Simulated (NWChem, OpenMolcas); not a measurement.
## How basis sets differ on C2H8BN (SMILES BN(C)C)

C2H8BN: 12 atoms, total charge 0, spin state singlet. SMILES: `BN(C)C`. The coordinates come from a PBE0-D4/def2-TZVP relaxation.

```xyz
12

B    -0.1144    1.5706    0.0197
N    -0.0085    0.1900    0.0049
C    -0.5780   -0.6633    1.0229
C     0.6827   -0.5446   -1.0301
H     0.3890    2.2001   -0.8661
H    -0.7064    2.0970    0.9180
H    -1.3010   -1.3624    0.5868
H    -1.0835   -0.0576    1.7728
H     0.2010   -1.2575    1.5148
H     0.0024   -1.2393   -1.5365
H     1.0896    0.1470   -1.7655
H     1.5040   -1.1352   -0.6077
```

Each level gives the HOMO–LUMO gap (eV). The values are calculated.

```json
{"level": "HF/ANO-S-MB", "kind": "Hartree–Fock", "program": "OpenMolcas", "value (eV)": "15.18"}
{"level": "HF/STO-3G", "kind": "Hartree–Fock", "program": "NWChem", "value (eV)": "17.88", "CPU time": "3.1 s"}
{"level": "HF/3-21G", "kind": "Hartree–Fock", "program": "NWChem", "value (eV)": "14.87", "CPU time": "3.5 s"}
{"level": "HF/cc-pVDZ", "kind": "Hartree–Fock", "program": "OpenMolcas", "value (eV)": "14.33"}
```

The values span 14.33 to 17.88 eV. A Hartree–Fock LUMO above zero doesn't converge with the basis: it sinks as sets grow more diffuse. Orbital gaps aren't excitation energies. Times are those of the runs behind each value, whatever else they computed, on shared processors of several kinds: orders of magnitude only.

Hardware for the timed runs behind this: one thread of various Intel Xeon processors. The hosts were shared with other jobs.
